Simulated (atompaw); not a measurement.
Cutoff test, Np, PAW (atompaw)

Np, PAW, made with atompaw 4.2.0.5 (PBE, scalar-relativistic). Core [Xe] 4f14 5d10, reference 5f4 6s2 6p6 6d0 7s0 7p0 (charge +3). Waves: 6s (bound); 7s (bound, empty); 6p (bound); 7p (bound, empty); 6d (bound, empty); 6d channel at -1.05 Ry; 5f (bound); 5f channel at 0.2 Ry. Local part: bessel scheme, radius 2.20 bohr. Core correction: smooth core density matched at 2.40 bohr. Augmentation charge: sinc compensation charge, radius 2.10 bohr; PAW radius 2.85 bohr; waves and projectors: bloechl.

The pseudo-atom Hamiltonian at the reference potential is diagonalised in spherical Bessel functions j_l(qr) that vanish at 20 bohr, with q² up to the cutoff. All-electron valence levels (Ry): 6s -5.3625, 7s -1.6331, 6p -3.4290, 7p -1.1857, 6d -1.6561, 5f -1.9896.

How do the lowest levels (Ry) of each channel move with the cutoff, and are there ghosts?

| cutoff (Ry) | s #1 | s #2 | p #1 | p #2 | d #1 | f #1 | Σ f·Δε (mRy) |
| --- | --- | --- | --- | --- | --- | --- | --- |
| 8 | -5.3402 | -1.6305 | -3.3825 | -1.1664 | -1.6449 | -1.5343 | 2145.1 |
| 12 | -5.3612 | -1.6329 | -3.4257 | -1.1841 | -1.6557 | -1.8479 | 589.6 |
| 15 | -5.3623 | -1.6329 | -3.4288 | -1.1856 | -1.6561 | -1.9344 | 222.9 |
| 21 | -5.3625 | -1.6331 | -3.4290 | -1.1857 | -1.6561 | -1.9751 | 58.0 |
| 25 | -5.3625 | -1.6331 | -3.4290 | -1.1857 | -1.6561 | -1.9850 | 18.3 |
| 35 | -5.3625 | -1.6331 | -3.4290 | -1.1857 | -1.6561 | -1.9893 | 1.1 |
| 40 | -5.3625 | -1.6331 | -3.4290 | -1.1857 | -1.6561 | -1.9895 | 0.4 |
| 50 | -5.3625 | -1.6331 | -3.4290 | -1.1857 | -1.6561 | -1.9896 | 0.0 |
| 400 | -5.3625 | -1.6331 | -3.4290 | -1.1857 | -1.6561 | -1.9896 | 0.0 |

Result: no extra level below or beside the all-electron valence levels (s, p, d, f tested); 10 mRy is reached at 30 Ry and 1 mRy at 40 Ry.

Cost: the atompaw run behind this needed 15 s (wall time) on one thread (processor not recorded).
